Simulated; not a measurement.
Input (LC-wPBE/def2-TZVPD):

Input:
```yaml
crystal:
  periodic: [false, false, false]
  atoms:
    - {symbol: Y, position_ang: [-0.08806314, 0.31507353, 0.30485061]}
    - {symbol: F, position_ang: [-0.83464583, -1.55936178, -0.29091646]}
    - {symbol: F, position_ang: [0.08018695, 1.57714663, -1.12630298]}
    - {symbol: F, position_ang: [1.13606582, -1.38310346, 0.09620013]}
basis:
  gaussian:
    orbitals: def2-TZVPD
hamiltonian:
  xc: {name: LC-wPBE}
total_charge: 1
magnetization: {spin_polarized: true, initial_magnetization: 1}
output: {forces: true}
```

Output:

```
Functional definition: LC-wPBE
integrals: 0.08 GiB planned
927 factors; their error is unknown
integrals: 0.12 GiB planned
297 factors; integrals over basis functions are off by at most 4.7e-5 eV
mean field: 0.79 GiB planned
mean field evaluation 1: about -9174.1842 eV, gradient 6.9e1 eV
mean field evaluation 2: about -9152.1981 eV, gradient 1.1e2 eV
mean field evaluation 4: about -9188.1197 eV, gradient 5.7e0 eV
mean field evaluation 8: about -9188.1982 eV, gradient 4.5e-2 eV
mean field evaluation 16: about -9188.1944 eV, gradient 1.7e-3 eV
mean field -9188.19435883 eV, -337.6599147054 hartree, gradient 7.0e-5 eV, S^2 0.757635; 2 other end points of the search recorded, 0 dependent functions left out
the calculation of the forces begins
reference -9188.19435885 eV, -337.6599147057 hartree; 19, 18 occupied and 141, 142 virtual orbitals, 927 factors
Total energy: -9188.19435885 eV, -337.6599147057 hartree
Atom 0 at    -0.088063     0.315074     0.304851 Å, force     0.042812     0.025002    -0.229328 eV/Å
Atom 1 at    -0.834646    -1.559362    -0.290916 Å, force     0.420861     0.062427     0.117887 eV/Å
Atom 2 at     0.080187     1.577147    -1.126303 Å, force    -0.025356    -0.073012     0.162327 eV/Å
Atom 3 at     1.136066    -1.383103     0.096200 Å, force    -0.438317    -0.014417    -0.050886 eV/Å
Dipole moment:    -0.295808     0.574704     1.244212 e Å
```

The spin state was set by rule; other spins were not relaxed.
